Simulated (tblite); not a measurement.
Computed with GFN2-xTB (tblite): harmonic, unscaled wavenumbers at the GFN2-xTB geometry, gas phase. Against measured fundamentals such values can be off by several per cent, at times by over 20. Modes of hydrogen on boron and silicon can be 10 to 20 % off. One conformer each. Open shells enter through the occupations alone, without spin polarisation, and single modes of such species can be off by tens of per cent. Thermal functions are those of the rigid rotor and harmonic oscillator, without mixing of conformers.

Question: Order these by their zero-point energy, highest first (kcal/mol).
A. `CCCBN`
B. `FC(F)(F)[Se][SiH3]`
C. `C=C[BH2-][NH2+]C`
D. `FC1=C[CH]OC1` [radical]
E. `BNC(C)C`
F. `O1[Si@H](CC[SiH2]1)B(O)O`
G. `[CH2]/C(F)=C/C=O` [radical]

Answer: A (82.8), E (82.0), C (81.3), F (73.6), D (43.4), G (41.6), B (23.4).

| SMILES | atoms | mass (u) | symmetry number | modes under 300 cm⁻¹ | ZPE (kcal/mol) | S translation (cal/(mol K)) | S rotation | S vibration | S spin | S | Cp |
| --- | --- | --- | --- | --- | --- | --- | --- | --- | --- | --- | --- |
| CCCBN | 15 | 71.09 | 1 | 4 | 82.8 | 38.7 | 26.0 | 15.6 | 0.0 | 80.3 | 26.6 |
| BNC(C)C | 15 | 71.09 | 1 | 3 | 82.0 | 38.7 | 25.8 | 14.9 | 0.0 | 79.4 | 26.6 |
| C=C[BH2-][NH2+]C | 15 | 71.09 | 1 | 5 | 81.3 | 38.7 | 26.0 | 16.1 | 0.0 | 80.8 | 26.8 |
| OB(O)[Si@H]1CC[SiH2]O1 | 17 | 148.02 | 1 | 6 | 73.6 | 40.9 | 29.5 | 31.6 | 0.0 | 102.1 | 41.1 |
| FC1=C[CH]OC1 | 10 | 87.02 | 1 | 2 | 43.4 | 39.3 | 26.0 | 7.6 | 1.4 | 74.2 | 20.7 |
| [CH2]/C(F)=C/C=O | 10 | 87.02 | 1 | 3 | 41.6 | 39.3 | 26.6 | 12.3 | 1.4 | 79.6 | 23.7 |
| FC(F)(F)[Se][SiH3] | 9 | 179.91 | 1 | 5 | 23.4 | 41.5 | 28.6 | 22.6 | 0.0 | 92.8 | 29.8 |

Entropies and Cp are for 298.15 K and 1 bar.

Time and hardware: 7 timed runs behind this (GFN2-xTB harmonic vibrations; inputs of 9 to 17 atoms) took 0.12 to 0.58 s of wall time each (median 0.22 s), on one thread of various Arm Neoverse processors. The hosts were shared with other jobs.
